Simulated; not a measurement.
Reactions of `NC(F)S`.

Calculated with an electronic-structure code (gas phase, PBE0-D4/def2-TZVP geometries, no zero-point term in ΔE). CBS: MP2 limit from def2 TZ/QZ plus the TZ coupled-cluster correction, frozen cores. This one scheme is used for every species. def2 core potentials past Kr. For Te outer-core shells are correlated without core-valence functions, which leaves a few kJ/mol of doubt a bond. Each species was taken in one conformer, which may not be the lowest.

Problem. Order these by ΔE at CCSD(T)/CBS, lowest first. (Estimate.)
A. `NC(F)S` + `BN` → `NBC(N)S` + H–F
B. `NC(F)S` + SiH₄ → `NC(F)[SiH3]` + H₂S
C. `NC(F)S` + `O[SiH2]F` → `NC(F)O[SiH2]F` + H₂S
D. `NC(F)S` + H₂Te → `FC(S)[TeH]` + NH₃

Solution. A (-55.0 kJ/mol), B (-31.1 kJ/mol), C (-14.4 kJ/mol), D (-2.4 kJ/mol).

Largest T1 diagnostic: 0.012, for `BN`.

Wall-clock times of runs on species here: PBE0-D4/def2-TZVP vibrational analysis (11 runs), 1.2 s to 2.5 min each. They ran on 2 to 4 threads of various AMD EPYC and Arm Neoverse processors (where recorded). Some shared hosts; development build.
